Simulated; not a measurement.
The numbers below are computed, except where a source is named.
The astatine ion At3+, 82 electrons, occupied as [Hg] 6p2.

Level of theory: Dirac Kohn-Sham, HCTH/407, spin-unpolarised, spherical densities, finite nucleus; open shells are shared between the two j in proportion to 2j + 1; Fermi nuclear charge, rms radius 5.5391 fm (a radial shooting solver on a logarithmic mesh with Libxc functionals).

Energy parts (eV):
| part | energy |
|---|---|
| total | -623955.12 |
| kinetic | 735450.49 |
| electron-nucleus | -1583957.95 |
| Hartree | 236186.48 |
| exchange-correlation | -11634.14 |

Orbitals (lengths in bohr, moments of r in powers of bohr):
[
 {"orbital": "1s1/2", "occ.": "2", "eigenvalue (eV)": "-95680.42", "<1/r>": "107.1", "small-component weight": "1.06e-01"},
 {"orbital": "2s1/2", "occ.": "2", "eigenvalue (eV)": "-17369.73", "<1/r>": "26.66", "small-component weight": "2.46e-02"},
 {"orbital": "2p1/2", "occ.": "2", "eigenvalue (eV)": "-16719.31", "<1/r>": "26.63", "small-component weight": "2.48e-02"},
 {"orbital": "2p3/2", "occ.": "4", "eigenvalue (eV)": "-14120.05", "<1/r>": "20.80", "small-component weight": "2.15e-02"},
 {"orbital": "3s1/2", "occ.": "2", "eigenvalue (eV)": "-4263.804", "<1/r>": "9.767", "small-component weight": "8.34e-03"},
 {"orbital": "3p1/2", "occ.": "2", "eigenvalue (eV)": "-3966.374", "<1/r>": "9.684", "small-component weight": "8.30e-03"},
 {"orbital": "3p3/2", "occ.": "4", "eigenvalue (eV)": "-3380.055", "<1/r>": "8.152", "small-component weight": "7.36e-03"},
 {"orbital": "3d3/2", "occ.": "4", "eigenvalue (eV)": "-2891.593", "<1/r>": "8.057", "small-component weight": "7.26e-03"},
 {"orbital": "3d5/2", "occ.": "6", "eigenvalue (eV)": "-2768.049", "<1/r>": "7.724", "small-component weight": "7.01e-03"},
 {"orbital": "4s1/2", "occ.": "2", "eigenvalue (eV)": "-1028.813", "<1/r>": "4.166", "small-component weight": "2.93e-03"},
 {"orbital": "4p1/2", "occ.": "2", "eigenvalue (eV)": "-897.7364", "<1/r>": "4.059", "small-component weight": "2.83e-03"},
 {"orbital": "4p3/2", "occ.": "4", "eigenvalue (eV)": "-751.0070", "<1/r>": "3.529", "small-component weight": "2.47e-03"},
 {"orbital": "4d3/2", "occ.": "4", "eigenvalue (eV)": "-537.3631", "<1/r>": "3.340", "small-component weight": "2.27e-03"},
 {"orbital": "4d5/2", "occ.": "6", "eigenvalue (eV)": "-509.9324", "<1/r>": "3.223", "small-component weight": "2.17e-03"},
 {"orbital": "4f5/2", "occ.": "6", "eigenvalue (eV)": "-230.9459", "<1/r>": "2.913", "small-component weight": "1.82e-03"},
 {"orbital": "4f7/2", "occ.": "8", "eigenvalue (eV)": "-224.3968", "<1/r>": "2.869", "small-component weight": "1.79e-03"},
 {"orbital": "5s1/2", "occ.": "2", "eigenvalue (eV)": "-217.3760", "<1/r>": "1.774", "small-component weight": "8.40e-04"},
 {"orbital": "5p1/2", "occ.": "2", "eigenvalue (eV)": "-170.3258", "<1/r>": "1.657", "small-component weight": "7.52e-04"},
 {"orbital": "5p3/2", "occ.": "4", "eigenvalue (eV)": "-140.2595", "<1/r>": "1.463", "small-component weight": "6.35e-04"},
 {"orbital": "5d3/2", "occ.": "4", "eigenvalue (eV)": "-72.8912", "<1/r>": "1.210", "small-component weight": "4.51e-04"},
 {"orbital": "5d5/2", "occ.": "6", "eigenvalue (eV)": "-68.8708", "<1/r>": "1.167", "small-component weight": "4.26e-04"},
 {"orbital": "5f5/2", "occ.": "0", "eigenvalue (eV)": "-13.5276", "<1/r>": "0.4747", "small-component weight": "7.36e-05"},
 {"orbital": "5f7/2", "occ.": "0", "eigenvalue (eV)": "-13.4065", "<1/r>": "0.4657", "small-component weight": "7.06e-05"},
 {"orbital": "6s1/2", "occ.": "2", "eigenvalue (eV)": "-47.4856", "<1/r>": "0.7082", "small-component weight": "1.75e-04"},
 {"orbital": "6p1/2", "occ.": "0.666667", "eigenvalue (eV)": "-35.6169", "<1/r>": "0.6158", "small-component weight": "1.34e-04"},
 {"orbital": "6p3/2", "occ.": "1.33333", "eigenvalue (eV)": "-31.3239", "<1/r>": "0.5501", "small-component weight": "1.11e-04"},
 {"orbital": "6d3/2", "occ.": "0", "eigenvalue (eV)": "-17.8416", "<1/r>": "0.3902", "small-component weight": "5.85e-05"},
 {"orbital": "6d5/2", "occ.": "0", "eigenvalue (eV)": "-17.4386", "<1/r>": "0.3812", "small-component weight": "5.65e-05"},
 {"orbital": "7s1/2", "occ.": "0", "eigenvalue (eV)": "-17.8519", "<1/r>": "0.3284", "small-component weight": "4.78e-05"},
 {"orbital": "7p1/2", "occ.": "0", "eigenvalue (eV)": "-14.3109", "<1/r>": "0.2966", "small-component weight": "4.16e-05"}
]

The highest occupied level is 6p3/2 at -31.324 eV. For comparison, the ionisation energy in NIST's Atomic Spectra Database is 39.650 eV (semi-empirical). In exact Kohn-Sham theory the highest level is minus the ionisation energy, but local and semilocal functionals leave it too shallow, through self-interaction and a potential that decays too fast; potentials with the right tail come closer. The density falls to 0.001 e/bohr^3 at r = 3.77 bohr.

Beside tabulated values, note that spin-unpolarised runs miss the spin-polarisation part of the exchange energy of open shells.

Cost: the calculation behind this took 0.19 s of wall time on one thread (processor not recorded).
